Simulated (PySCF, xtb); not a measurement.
C2H5FO2Si, SMILES [Si@H](C(=O)O)(F)C.

GFN2-xTB (xtb 6.7.1) at its own geometry gives an orbital gap of 3.71 eV and a dipole moment of 2.45 D.

Geometry: PBE-D3(BJ)/def2-SVP. The structure was generated by enumeration; whether it is a known compound was not checked. Other conformers were not sampled.

Task: What does PySCF with PBE/def2-TZVP give? (The exact figures need the calculation; the answer reports its results.)

Result: gap 4.51 eV (levels -6.53 and -2.02 eV), dipole 0.74 D.
